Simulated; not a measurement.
Au, configuration [Xe] 4f14 5d10 6s0.75 7s0.25 (fractional occupations, a model configuration).

Method: scalar-relativistic Kohn-Sham, revPBE, spin-polarised, spherical densities, point nucleus; open shells are filled with parallel spins first (spin-orbit coupling, left out, can overturn this in heavy ions); computed with a radial shooting solver on a logarithmic mesh with Libxc functionals.

Energy parts (Ry):
| part | energy |
|---|---|
| total | -38024.4281 |
| kinetic | 42557.2388 |
| electron-nucleus | -94621.8658 |
| Hartree | 14765.4975 |
| exchange-correlation | -725.2986 |

Orbitals (lengths in bohr, moments of r in powers of bohr; r(90%) holds 90 % of the orbital's charge):
orbital,occ.,eigenvalue (Ry),<r^2>,r(90%)
1s up,1,-5938.079,0.0003929,0.0308
1s down,1,-5938.079,0.0003929,0.0308
2s up,1,-1047.762,0.005992,0.110
2s down,1,-1047.762,0.005992,0.110
2p up,3,-905.6010,0.005047,0.105
2p down,3,-905.6009,0.005047,0.105
3s up,1,-247.3665,0.03864,0.270
3s down,1,-247.3662,0.03864,0.270
3p up,3,-206.1420,0.03974,0.277
3p down,3,-206.1416,0.03974,0.277
3d up,5,-162.1699,0.03292,0.260
3d down,5,-162.1697,0.03292,0.260
4s up,1,-53.76298,0.1869,0.583
4s down,1,-53.76250,0.1869,0.583
4p up,3,-40.24931,0.2136,0.628
4p down,3,-40.24868,0.2136,0.628
4d up,5,-24.04035,0.2427,0.684
4d down,5,-24.03957,0.2427,0.684
5s down,1,-8.05092,0.9650,1.33
5s up,1,-8.05062,0.9653,1.33
4f up,7,-6.04747,0.3016,0.801
4f down,7,-6.04665,0.3016,0.801
5p up,3,-4.48283,1.307,1.56
5p down,3,-4.48211,1.303,1.56
5d up,5,-0.60248,3.158,2.56
5d down,5,-0.58521,3.082,2.52
6s up,0.75,-0.51511,9.027,4.21
7s up,0.25,-0.05759,133.4,15.9

The highest occupied level is 7s up at -0.783 eV. Spin moment in Bohr magnetons: 1. The density falls to 0.001 e/bohr^3 at r = 4.15 bohr. Summed over all electrons, <r^2> = 90.07 bohr^2, which gives a Langevin (diamagnetic) susceptibility term of -71.3 x 10^-6 cm^3/mol.

Empty levels of this run are not shown, since the potential may be unsettled where no density lies.

Time and hardware: the calculation behind this took 0.73 s of wall time on one thread (processor not recorded).
